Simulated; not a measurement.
Born–Oppenheimer molecular dynamics of COS + H4Si (8 atoms, charge 0, multiplicity 1). It starts from a relaxed structure.

All numbers below come from RKS r2SCANh-D4/6-31G.

```yaml
ensemble: NVT, Nosé–Hoover chain
time_step: 0.5 fs
steps_asked: 300
set_temperature: 300 K
thermostat: time constant 300 fs, chain length 1
seed: 489800
```

Frames 5 fs apart, positions in Å, forces in eV/Å.

Velocities at 30 fs (Å/ps):

```
Si 2.53 -1.29 0.45
H -0.44 -12.13 -7.92
H -6.41 -14.62 3.01
H -10.72 23.40 8.99
H -26.90 -0.38 4.61
O -2.98 3.63 -5.36
C 0.74 0.81 1.86
S 0.39 -0.86 1.32
```

```xyz
8
Properties=species:S:1:pos:R:3:forces:R:3 time_fs=30 energy_less_start_eV=0.069 T=211
Si -0.138 -0.048 -1.469 0.72 -0.33 0.12
H -0.352 0.255 -2.915 -0.27 -0.02 -0.03
H -0.381 -1.472 -1.093 -0.26 -0.10 -0.22
H -0.915 0.814 -0.545 -0.20 0.26 0.04
H 1.328 0.133 -1.213 0.01 0.20 0.03
O 0.719 -0.823 1.598 0.34 -0.70 -0.72
C 0.277 -0.033 2.340 -0.13 0.37 0.56
S -0.292 1.027 3.390 -0.21 0.33 0.23
8
Properties=species:S:1:pos:R:3:forces:R:3 time_fs=35 energy_less_start_eV=0.105 T=166
Si -0.127 -0.056 -1.466 -1.26 -0.16 0.39
H -0.380 0.192 -2.938 -0.08 0.02 0.31
H -0.435 -1.514 -1.108 -0.04 0.58 -0.19
H -0.953 0.910 -0.544 0.44 -0.65 -0.70
H 1.275 0.163 -1.174 0.93 0.21 0.12
O 0.706 -0.808 1.568 -0.09 0.16 0.21
C 0.281 -0.028 2.352 0.33 -0.60 -0.57
S -0.290 1.024 3.397 -0.24 0.44 0.43
8
Properties=species:S:1:pos:R:3:forces:R:3 time_fs=40 energy_less_start_eV=0.086 T=192
Si -0.123 -0.065 -1.459 1.22 0.23 -0.16
H -0.428 0.135 -2.906 0.11 0.16 -0.16
H -0.503 -1.456 -1.160 -0.03 -0.40 0.25
H -0.918 0.889 -0.673 -0.39 0.30 0.34
H 1.373 0.229 -1.124 -0.92 -0.29 -0.36
O 0.692 -0.793 1.539 -0.03 0.12 0.32
C 0.290 -0.033 2.354 0.04 -0.19 -0.38
S -0.291 1.024 3.408 -0.01 0.07 0.15
8
Properties=species:S:1:pos:R:3:forces:R:3 time_fs=45 energy_less_start_eV=0.086 T=191
Si -0.112 -0.072 -1.454 -0.28 0.00 -0.47
H -0.449 0.113 -2.900 0.24 0.12 -0.16
H -0.573 -1.460 -1.162 0.19 -0.09 0.27
H -0.954 0.917 -0.744 -0.22 0.16 0.36
H 1.314 0.239 -1.143 0.07 -0.19 -0.09
O 0.678 -0.776 1.515 0.26 -0.38 -0.14
C 0.299 -0.040 2.351 -0.56 0.81 0.52
S -0.292 1.025 3.420 0.29 -0.43 -0.28
8
Properties=species:S:1:pos:R:3:forces:R:3 time_fs=50 energy_less_start_eV=0.151 T=108
Si -0.104 -0.080 -1.453 -2.23 0.22 -0.27
H -0.415 0.117 -2.925 0.22 -0.04 0.20
H -0.598 -1.483 -1.105 0.37 0.48 0.01
H -1.029 0.971 -0.740 0.69 -0.72 -0.27
H 1.284 0.209 -1.180 0.95 0.04 0.23
O 0.667 -0.763 1.490 -0.04 0.29 0.70
C 0.299 -0.034 2.354 -0.26 0.15 -0.34
S -0.290 1.022 3.430 0.31 -0.44 -0.26
8
Properties=species:S:1:pos:R:3:forces:R:3 time_fs=55 energy_less_start_eV=0.112 T=159
Si -0.110 -0.085 -1.454 1.17 0.36 -0.33
H -0.334 0.115 -2.918 -0.02 -0.09 -0.13
H -0.547 -1.427 -1.037 0.01 -0.46 0.05
H -0.976 0.895 -0.773 -0.13 0.39 0.36
H 1.406 0.177 -1.178 -1.04 -0.20 -0.08
O 0.656 -0.746 1.475 -0.13 0.45 0.93
C 0.294 -0.024 2.352 -0.09 -0.17 -0.69
S -0.287 1.017 3.438 0.22 -0.28 -0.10
8
Properties=species:S:1:pos:R:3:forces:R:3 time_fs=60 energy_less_start_eV=0.075 T=206
Si -0.110 -0.088 -1.458 0.50 -0.33 -0.19
H -0.256 0.091 -2.934 -0.24 -0.10 -0.09
H -0.486 -1.447 -0.965 -0.09 -0.10 -0.23
H -0.940 0.890 -0.734 -0.20 0.41 0.22
H 1.347 0.110 -1.185 0.02 0.11 0.13
O 0.643 -0.724 1.472 0.33 -0.47 -0.22
C 0.285 -0.016 2.338 -0.48 0.66 0.42
S -0.281 1.009 3.445 0.16 -0.18 -0.05
8
Properties=species:S:1:pos:R:3:forces:R:3 time_fs=65 energy_less_start_eV=0.150 T=111
Si -0.106 -0.093 -1.463 -1.01 -0.08 0.41
H -0.233 0.046 -2.963 -0.28 -0.02 0.26
H -0.446 -1.489 -0.945 -0.14 0.44 -0.40
H -0.938 0.962 -0.657 0.49 -0.65 -0.65
H 1.302 0.067 -1.161 0.93 0.29 0.21
O 0.635 -0.708 1.468 0.26 -0.36 -0.16
C 0.269 0.003 2.330 -0.14 0.13 -0.01
S -0.275 1.000 3.452 -0.09 0.23 0.34
8
Properties=species:S:1:pos:R:3:forces:R:3 time_fs=70 energy_less_start_eV=0.124 T=144
Si -0.107 -0.099 -1.466 1.74 -0.01 0.13
H -0.271 -0.002 -2.946 -0.13 0.14 -0.06
H -0.442 -1.458 -1.007 -0.30 -0.39 0.06
H -0.851 0.922 -0.701 -0.34 0.28 0.07
H 1.407 0.084 -1.104 -0.97 -0.02 -0.39
O 0.631 -0.697 1.462 -0.07 0.15 0.34
C 0.249 0.025 2.321 0.39 -0.74 -0.83
S -0.269 0.993 3.462 -0.31 0.59 0.68
8
Properties=species:S:1:pos:R:3:forces:R:3 time_fs=75 energy_less_start_eV=0.071 T=212
Si -0.097 -0.106 -1.467 0.44 -0.51 -0.24
H -0.342 -0.019 -2.937 0.04 0.20 -0.11
H -0.503 -1.487 -1.065 -0.08 0.02 0.13
H -0.835 0.933 -0.738 -0.47 0.33 0.25
H 1.345 0.102 -1.123 0.06 -0.04 -0.20
O 0.626 -0.685 1.458 0.22 -0.46 -0.53
C 0.236 0.035 2.299 -0.03 0.17 0.46
S -0.266 0.990 3.476 -0.18 0.29 0.25
8
Properties=species:S:1:pos:R:3:forces:R:3 time_fs=80 energy_less_start_eV=0.139 T=127
Si -0.084 -0.117 -1.470 -1.98 0.15 -0.13
H -0.403 0.009 -2.946 0.21 0.11 0.19
H -0.579 -1.512 -1.094 0.26 0.51 0.07
H -0.907 0.998 -0.732 0.48 -0.81 -0.39
H 1.311 0.116 -1.185 1.02 0.03 0.11
O 0.624 -0.679 1.449 0.06 -0.21 -0.36
C 0.223 0.046 2.284 0.02 0.18 0.67
S -0.263 0.989 3.492 -0.07 0.03 -0.15
8
Properties=species:S:1:pos:R:3:forces:R:3 time_fs=85 energy_less_start_eV=0.135 T=132
Si -0.083 -0.126 -1.475 0.79 0.61 -0.46
H -0.419 0.064 -2.924 0.18 -0.02 -0.13
H -0.605 -1.449 -1.101 0.09 -0.47 0.24
H -0.896 0.915 -0.791 -0.01 0.18 0.33
H 1.442 0.124 -1.237 -1.06 -0.31 -0.14
O 0.622 -0.674 1.435 -0.49 0.74 0.68
C 0.211 0.059 2.281 0.55 -0.70 -0.25
S -0.262 0.988 3.507 -0.05 -0.03 -0.28
```

Of the whole run (150 fs, mean temperature of the second half 164 K): The conserved energy stayed within 0.14 meV per atom of its start (net change 0.042 meV per atom), so the integration is sound. The mean temperature of the second half is 45 % below the set value. A run of 0.15 ps of so small a system gives no equilibrium averages. Limits of this set-up: no polarisation functions.

The run took 30 min on 1 thread of Arm Neoverse N1, on a shared host, peak memory 0.13 GiB.
